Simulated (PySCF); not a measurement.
Order these species by their calculated properties.

All species are isolated and taken at one optimised geometry, non-relativistic unless stated; the electronic structure was computed with PySCF and density fitting.

Dipoles, sizes and rotational constants follow the conformer. The torsions of the flexible species, by atom-mapped SMILES:
- `[F:1][C:2]([F:3])([F:4])[C:5]([F:6])([F:7])[CH:8]1[CH2:9][CH2:10]1`: F1–C2–C5–F6 -179°, C2–C5–C8–C9 85°
- `[CH3:1][CH2:2][c:3]1[cH:4][cH:5][c:6]([C:7]#[N:8])[nH:9]1`: C1–C2–C3–C4 91°
- `[CH:1]#[C:2][CH2:3]/[N:4]=[C:5](/[CH3:6])[CH2:7][C:8]#[N:9]`: C2–C3–N4–C5 66°, N4–C5–C7–C8 74°
- `[O:1]=[CH:2][O:3][C:4]1([C:5]([F:6])([F:7])[F:8])[CH2:9][CH2:10]1`: O1–C2–O3–C4 3°, C2–O3–C4–C5 92°, O3–C4–C5–F6 67°
- `[H]/[N:8]=[CH:7]\[c:6]1[cH:5][cH:4][c:3]([C:2]#[N:1])[s:9]1`: C5–C6–C7–N8 180°
- `[F:1][C:2]([F:3])([F:4])[O:5][C@@H:6]1[CH:7]=[CH:8][CH2:9][O:10]1`: F1–C2–O5–C6 170°, C2–O5–C6–C7 178°
- `[CH3:1][O:2][SiH2:3]/[CH:4]=[CH:5]/[CH:6]=[CH:7]\[Cl:8]`: C1–O2–Si3–C4 180°, O2–Si3–C4–C5 180°, C4–C5–C6–C7 180°

Question: Rank by static isotropic polarisability, lowest first (PBE0/def2-SVPD at GFN2-xTB geometries).
A. `Cc1nn(C)nc1C#N`
B. `c1c(CC)[nH]c(C#N)c1`
C. `CC1=C[NH+]=C(C)N1`
D. `C#CC/N=C(/C)CC#N`
E. `FC(F)(F)C(F)(F)C1CC1`

Answer: E (61.2 au), C (66.7 au), A (84.2 au), D (89.7 au), B (95.8 au).

Q: By how much do the two ends of that ranking differ?

A: By 34.6 au, between `CCc1ccc(C#N)[nH]1` and `FC(F)(F)C(F)(F)C1CC1`.

Question: Rank by lowest triplet excitation (Tamm–Dancoff), highest first (TDA PBE0/def2-SVPD at GFN2-xTB geometries).
A. `FC(F)(F)C(F)(F)C1CC1`
B. `O=COC1(C(F)(F)F)CC1`
C. `CCc1ccc(C#N)[nH]1`
D. `C#CC/N=C(/C)CC#N`
E. `CC1=C[NH+]=C(C)N1`
F. `N#Cc1sc(/C=N\[H])cc1`

Answer: A (8.43 eV), B (5.24 eV), E (4.34 eV), D (4.10 eV), C (3.60 eV), F (2.73 eV).

Q: Give the two extremes of that set in kJ/mol.

A: `[H]/N=C\c1ccc(C#N)s1`: 263 kJ/mol; `FC(F)(F)C(F)(F)C1CC1`: 813 kJ/mol.

Question: Rank by dipole moment, lowest first (PBE0/def2-SVPD at GFN2-xTB geometries).
A. `CCc1ccc(C#N)[nH]1`
B. `FC(F)(F)C(F)(F)C1CC1`
C. `C#CC/N=C(/C)CC#N`
D. `Cc1nn(C)nc1C#N`
E. `FC(F)(F)O[C@@H]1C=CCO1`

Answer: B (2.78 D), C (3.47 D), E (4.27 D), D (4.70 D), A (5.30 D).

Question: Rank by lowest singlet excitation, lowest first (TDDFT PBE0/def2-SVPD at GFN2-xTB geometries).
A. `[H]/N=C\c1ccc(C#N)s1`
B. `FC(F)(F)O[C@@H]1C=CCO1`
C. `FC(F)(F)C(F)(F)C1CC1`
D. `C#CC/N=C(/C)CC#N`
E. `CC1=C[NH+]=C(C)N1`
F. `CCc1ccc(C#N)[nH]1`
G. `O=COC1(C(F)(F)F)CC1`

Answer: A (4.03 eV), D (4.84 eV), F (5.40 eV), G (5.84 eV), E (5.96 eV), B (6.69 eV), C (8.63 eV).

Q: By how much do the two ends of that ranking differ?

A: By 4.60 eV, between `FC(F)(F)C(F)(F)C1CC1` and `[H]/N=C\c1ccc(C#N)s1`.

Question: Rank by HOMO energy, highest first (PBE0/def2-SVPD at GFN2-xTB geometries).
A. `Cc1nn(C)nc1C#N`
B. `C#CC/N=C(/C)CC#N`
C. `FC(F)(F)O[C@@H]1C=CCO1`
D. `CC1=C[NH+]=C(C)N1`
E. `O=COC1(C(F)(F)F)CC1`

Answer: B (-7.41 eV), A (-7.86 eV), C (-8.26 eV), E (-8.67 eV), D (-11.72 eV).

Q: By how much do the two ends of that ranking differ?

A: By 4.31 eV, between `C#CC/N=C(/C)CC#N` and `Cc1c[nH+]c(C)[nH]1`.

Question: Rank by smallest rotational constant, highest first (GFN2-xTB).
A. `FC(F)(O[C@H]1OCC=C1)F`
B. `Cc1c[nH+]c(C)[nH]1`
C. `P#Cn1cccc1`
D. `[H]/N=C\c1ccc(C#N)s1`
E. `C(=C\C=C/Cl)/[SiH2]OC`
F. `FC(F)(F)C(F)(F)C1CC1`
G. `Cc1nn(C)nc1C#N`

Answer: B (1.589 GHz), C (1.088 GHz), F (0.992 GHz), G (0.940 GHz), A (0.823 GHz), D (0.731 GHz), E (0.371 GHz).

Q: By how much do the two ends of that ranking differ?

A: By 1.218 GHz, between `Cc1c[nH+]c(C)[nH]1` and `CO[SiH2]/C=C/C=C\Cl`.

Run times: 10 timed runs behind this (inputs of 11 to 17 atoms) needed 20 s to 2.5 min of wall time each (median 47 s), on one thread of various AMD EPYC, Arm Neoverse and Intel Xeon processors (where recorded). Some hosts were shared with other jobs.
